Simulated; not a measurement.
Input (LC-wPBE/def2-TZVPD):

Input:
```yaml
crystal:
  periodic: [false, false, false]
  atoms:
    - {symbol: C, position_ang: [2.09427839, -0.81167443, 0.18972980]}
    - {symbol: C, position_ang: [0.69762972, -0.31885356, 0.13496299]}
    - {symbol: C, position_ang: [-0.39723427, -0.97045921, -0.64709859]}
    - {symbol: C, position_ang: [-1.65109837, -0.16320256, -0.27012257]}
    - {symbol: C, position_ang: [-1.11055696, 1.25261945, -0.01824312]}
    - {symbol: C, position_ang: [0.26206285, 1.02105008, 0.64304384]}
    - {symbol: H, position_ang: [2.69774997, -0.43896688, -0.65422232]}
    - {symbol: H, position_ang: [2.60370502, -0.48491504, 1.10075525]}
    - {symbol: H, position_ang: [2.14161462, -1.90307620, 0.14768673]}
    - {symbol: H, position_ang: [-0.20898076, -0.89744221, -1.73202206]}
    - {symbol: H, position_ang: [-0.49474547, -2.04049259, -0.43459252]}
    - {symbol: H, position_ang: [-2.42883269, -0.19232440, -1.03415706]}
    - {symbol: H, position_ang: [-2.07965922, -0.56512937, 0.65196627]}
    - {symbol: H, position_ang: [-0.97234290, 1.76556744, -0.97392480]}
    - {symbol: H, position_ang: [-1.78128466, 1.86452323, 0.58594556]}
    - {symbol: H, position_ang: [0.97969409, 1.81660290, 0.40859943]}
    - {symbol: H, position_ang: [0.17259389, 1.01877453, 1.74033120]}
basis:
  gaussian:
    orbitals: def2-TZVPD
hamiltonian:
  xc: {name: LC-wPBE}
magnetization: {spin_polarized: true, initial_magnetization: 1}
output: {forces: true}
```

Output:

```
Functional definition: LC-wPBE
integrals: 0.37 GiB planned
1605 factors; their error is unknown
integrals: 0.42 GiB planned
833 factors; integrals over basis functions are off by at most 5.3e-6 eV
0.51 GiB of the device are held for the grids
2.31 GiB of device memory are held for the factors and their scratch space
mean field: 2.69 GiB planned
mean field evaluation 1: about -6392.8145 eV, gradient 3.6e1 eV
mean field evaluation 2: about -6395.9091 eV, gradient 2.6e1 eV
mean field evaluation 4: about -6398.8923 eV, gradient 1.3e0 eV
mean field evaluation 8: about -6398.9160 eV, gradient 3.3e-2 eV
mean field evaluation 16: about -6398.8332 eV, gradient 3.8e-4 eV
mean field -6398.83319969 eV, -235.1527828038 hartree, gradient 9.7e-6 eV, S^2 0.756317; 0 other end points of the search recorded, 0 dependent functions left out
the calculation of the forces begins
reference -6398.83319970 eV, -235.1527828042 hartree; 24, 23 occupied and 297, 298 virtual orbitals, 1605 factors
Total energy: -6398.83319970 eV, -235.1527828042 hartree
Atom 0 at     2.094278    -0.811674     0.189730 Å, force     0.063703     0.024307    -0.063023 eV/Å
Atom 1 at     0.697630    -0.318854     0.134963 Å, force    -0.116437     0.064331    -0.021466 eV/Å
Atom 2 at    -0.397234    -0.970459    -0.647099 Å, force    -0.136798     0.153780     0.003168 eV/Å
Atom 3 at    -1.651098    -0.163203    -0.270123 Å, force     0.335620     0.090221     0.023963 eV/Å
Atom 4 at    -1.110557     1.252619    -0.018243 Å, force     0.181700    -0.295572     0.035264 eV/Å
Atom 5 at     0.262063     1.021050     0.643044 Å, force    -0.190829    -0.012381    -0.065961 eV/Å
Atom 6 at     2.697750    -0.438967    -0.654222 Å, force    -0.076005    -0.020182     0.065361 eV/Å
Atom 7 at     2.603705    -0.484915     1.100755 Å, force    -0.038855    -0.016204    -0.021249 eV/Å
Atom 8 at     2.141615    -1.903076     0.147687 Å, force    -0.018843     0.035780     0.015040 eV/Å
Atom 9 at    -0.208981    -0.897442    -1.732022 Å, force     0.001921     0.023761     0.090937 eV/Å
Atom 10 at    -0.494745    -2.040493    -0.434593 Å, force    -0.003773     0.040329     0.024167 eV/Å
Atom 11 at    -2.428833    -0.192324    -1.034157 Å, force     0.011249     0.003727    -0.003184 eV/Å
Atom 12 at    -2.079659    -0.565129     0.651966 Å, force     0.017615     0.009581    -0.005652 eV/Å
Atom 13 at    -0.972343     1.765567    -0.973925 Å, force     0.003056    -0.017512     0.008744 eV/Å
Atom 14 at    -1.781285     1.864523     0.585946 Å, force     0.005274    -0.011070     0.005366 eV/Å
Atom 15 at     0.979694     1.816603     0.408599 Å, force    -0.032829    -0.041142    -0.020382 eV/Å
Atom 16 at     0.172594     1.018775     1.740331 Å, force    -0.005769    -0.031755    -0.071093 eV/Å
Dipole moment:     0.005641     0.012631    -0.018353 e Å
```

It need not be the lowest isomer of its formula.
